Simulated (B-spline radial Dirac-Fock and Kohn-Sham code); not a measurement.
## Two-hole binding energies of Db

System: the free dubnium atom, [Rn] 5f14 6d4 7s1 (an excited configuration).

Input file task.json (cfg lists n, l and occupation; rrms is the nuclear radius in fm):

```json
{"items": [{
  "Z": 105,
  "q": 0,
  "cfg": [[1, 0, 2], [2, 0, 2], [2, 1, 6], [3, 0, 2], [3, 1, 6], [3, 2, 10], [4, 0, 2], [4, 1, 6], [4, 2, 10], [4, 3, 14], [5, 0, 2], [5, 1, 6], [5, 2, 10], [5, 3, 14], [6, 0, 2], [6, 1, 6], [6, 2, 4], [7, 0, 1]],
  "A": 268,
  "rrms": 5.9599,
  "do": ["binding", "quiet", "double"]
}]}
```

Run with: `python xray_run.py task.json out`

The computed values come from an atomic code on a B-spline grid: multi-electron Dirac-Fock with separately optimised hole states, Breit and Lamb-shift corrections added in first order. U is the two-hole binding energy less the two single-hole energies, the effective repulsion of the holes after relaxation. Each two-hole energy is an average over J within one jj subconfiguration.

```csv
holes,E(a) (eV),E(b) (eV),E(ab) (eV),U (eV)
1s⁻²,160728.8,160728.8,324113.8,2656.2
1s⁻¹ 2p3/2⁻¹,160728.8,23394.9,184651.6,528.0
1s⁻¹ 3d3/2⁻¹,160728.8,5484.6,166382.3,169.0
2s⁻¹ 2p3/2⁻¹,31889.1,23394.9,55616.4,332.4
2p1/2⁻¹ 2p3/2⁻¹,30870.6,23394.9,?,?
2p1/2⁻¹ 3d3/2⁻¹,30870.6,5484.6,36519.0,163.9
2p3/2⁻¹ 3d3/2⁻¹,23394.9,5484.6,29043.6,164.2
3p3/2⁻²,6197.9,6197.9,12492.7,96.8
3d5/2⁻²,5157.7,5157.7,10428.1,112.7
4f5/2⁻¹ 4f7/2⁻¹,754.9,730.9,1528.7,43.0
5p1/2⁻¹ 5p3/2⁻¹,482.1,349.1,851.2,20.0
5p3/2⁻²,349.1,349.1,717.8,19.6
5d3/2⁻¹ 5d5/2⁻¹,208.8,189.0,416.4,18.7
5d5/2⁻²,189.0,189.0,396.2,18.1
```

Q: Give the missing two-hole energy and U.

A: E(ab) = 54675.1 eV and U = 409.7 eV.
